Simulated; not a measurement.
Br4+, configuration [Ar] 3d10 4s2 4f1 (not the ground configuration). Calculated with a radial shooting solver on a logarithmic mesh with Libxc functionals: scalar-relativistic Kohn-Sham, LDA (Slater exchange, Perdew-Wang correlation), spin-polarised, spherical densities, point nucleus; open shells are filled with parallel spins first.

Normalised radial functions P(r) = r R(r), r in bohr:

r         3d down  4f down
0.005138   0.0001   0.0000
0.005934   0.0002   0.0000
0.006798   0.0002   0.0000
0.007851   0.0003   0.0000
0.009067   0.0005   0.0000
0.01039    0.0008   0.0000
0.012      0.0011   0.0000
0.01385    0.0017   0.0000
0.01587    0.0025   0.0000
0.01833    0.0037   0.0000
0.02117    0.0055   0.0000
0.02426    0.0079   0.0000
0.02801    0.0116   0.0000
0.03235    0.0170   0.0000
0.03706    0.0243   0.0000
0.0428     0.0350   0.0000
0.04943    0.0501   0.0000
0.05664    0.0697   0.0001
0.06541    0.0978   0.0001
0.07554    0.1355   0.0002
0.08654    0.1820   0.0003
0.09995    0.2452   0.0005
0.1154     0.3247   0.0008
0.1322     0.4159   0.0012
0.1527     0.5295   0.0019
0.1764     0.6587   0.0029
0.2021     0.7906   0.0043
0.2334     0.9334   0.0065
0.2695     1.0687   0.0096
0.3088     1.1781   0.0137
0.3566     1.2618   0.0196
0.4118     1.3011   0.0278
0.4718     1.2912   0.0381
0.5449     1.2299   0.0528
0.6293     1.1217   0.0723
0.721      0.9857   0.0965
0.8327     0.8193   0.1297
0.9616     0.6450   0.1721
1.102      0.4867   0.2216
1.272      0.3379   0.2840
1.469      0.2168   0.3547
1.684      0.1311   0.4251
1.944      0.0695   0.4962
2.245      0.0325   0.5539
2.572      0.0140   0.5866
2.971      0.0049   0.5893
3.431      0.0014   0.5533
3.931      0.0004   0.4844
4.54       0.0001   0.3837
5.243      0.0000   0.2720
6.007      0.0000   0.1743
6.937      0.0000   0.0939
8.012      0.0000   0.0425
9.179      0.0000   0.0167
10.6       0.0000   0.0050

3d down: eigenvalue -128.03 eV, 0 radial nodes, <r> = 0.583 bohr, 90 % of the charge inside 0.958 bohr. 4f down (empty): eigenvalue -18.864 eV, 0 radial nodes, <r> = 3.22 bohr, 90 % of the charge inside 4.82 bohr.

Run time: the run behind this took 0.22 s (wall time) on one thread (processor not recorded).
